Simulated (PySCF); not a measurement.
**What settings do to a single point of [Dy(H2S)]3+**

The sound run of [Dy(H2S)]3+ (singlet in the valence; each metal's 4f electrons, 9 of them, lie in its core potential, out of spins and levels) uses PySCF 2.14.0, RKS B3LYP, Dy lcecp-1-SVP with ECP55, S def2-SVP, H def2-SVP; non-relativistic Hamiltonian with scalar-relativistic core potentials where named; density fitting; no spin-orbit coupling, grid (50, 194), threshold 1e-8 Eh and 55 cycles, at the relaxed geometry:

```xyz
4

Dy    0.0000    0.0168   -0.3995
S     0.0000   -0.0185    2.3613
H     1.0503    0.7356    2.8512
H    -1.0503    0.7356    2.8512
```

There Dy1 has a Mulliken charge of 2.32 e and the dipole about the centre of mass is 2.75 D. Each run below changes one thing and starts from free metal ions and neutral atoms unless it says otherwise; with 55 cycles, smearing, a level shift and second-order steps follow where DIIS fails, and their cycles count. Energy shifts count from the sound run. On f atoms grids over 110 angular points are at least (60, 302).

| change | outcome | cycles | energy shift (eV) | largest force component (eV/Å) | charge on Dy1 (e) | dipole about the centre of mass (D) |
| --- | --- | --- | --- | --- | --- | --- |
| start from a density of up to 30 smeared cycles (not counted) | converged | 7 | 0.0000 | 0.01 | 2.32 | 2.75 |
| grid (10, 14) | converged | 11 | -3.06 | 6.12 | 2.40 | 2.22 |

(1) One further run converged with energy shift (eV) 0.14, largest force component (eV/Å) 1.27, charge on Dy1 (e) 2.33, dipole about the centre of mass (D) 2.92. Which change was it?
A. all coordinates × 1.05
B. spin (2S) set to 12, limit 79 cycles
C. threshold 1e-05

(2) And the other changes listed?

Unsound on purpose, so not properties of the compound: spin (2S) set to 12, limit 79 cycles; grid (10, 14).

Forces carry noise of the integration grid, about 0.01 to 0.03 eV/Å.

An lcecp potential fixes the number of 4f electrons, so in runs with it no electron can move into or out of that shell.

Answers

(1) A.

(2) 
```json
{"change": "spin (2S) set to 12, limit 79 cycles", "outcome": "converged", "cycles": "15", "energy shift (eV)": "89.94", "largest force component (eV/Å)": "16.27", "charge on Dy1 (e)": "1.11", "dipole about the centre of mass (D)": "16.15"}
{"change": "threshold 1e-05", "outcome": "converged", "cycles": "9", "energy shift (eV)": "0.0000", "largest force component (eV/Å)": "0.01", "charge on Dy1 (e)": "2.32", "dipole about the centre of mass (D)": "2.76"}
```

Run times: 7 timed runs behind this (inputs of 4 atoms) took 0.8 to 8.2 s of wall time each (median 1.4 s), on 2 threads of Arm Neoverse V1. The hosts were shared with other jobs.
